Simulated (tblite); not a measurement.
BO, charge +1, singlet, geometry from GFN2-xTB (a state made from the parent by changing its charge); GFN1-xTB run with tblite.

tblite was given this input:
```
$ tblite run mol.xyz --method gfn1 --charge 1 --spin 0 --guess eeq --json tblite.json --no-restart

# file mol.xyz
2

B     -0.00000000    -0.00000000    -0.70456544
O      0.00000000     0.00000000     0.44035340
```

What does tblite print? Leave out banner, timings and long lists.


```
xTB calculator
 | screened Coulomb repulsion
 | Coulomb electrostatics
 |  * isotropic Klopman-Ohno-Mataga-Nishimoto electrostatics
 |  * onsite third-order electrostatics
 | DFT-D3(BJ) dispersion correction

halogen bonding energy    0.0000000000000E+00 Eh
repulsion energy          9.5826612582626E-02 Eh
dispersion energy        -1.6370961827856E-04 Eh
number of electrons       8.0000000000000E+00 e
integral cutoff           2.1261634374110E+01 bohr

------------------------------------------------------------
  cycle        total energy    energy error   density error
------------------------------------------------------------
      1     -5.284567986638  -5.3802309E+00   6.9452991E-01
      2     -5.191528409950   9.3039577E-02   6.5869569E-01
      3     -5.413913662006  -2.2238525E-01   3.2232824E-01
      4     -5.444468673066  -3.0555011E-02   6.1975685E-02
      5     -5.447314076361  -2.8454033E-03   9.0380085E-04
      6     -5.447309895191   4.1811698E-06   2.5493972E-03
      7     -5.447314176512  -4.2813214E-06   2.6600314E-04
      8     -5.447314226547  -5.0035163E-08   3.0208757E-06
------------------------------------------------------------

electronic energy        -5.5429771295118E+00 Eh
total energy             -5.4473142265474E+00 Eh

Post processing:
 | Mayer-Wiberg bond orders

[Info] JSON dump of results written to 'tblite.json'
```
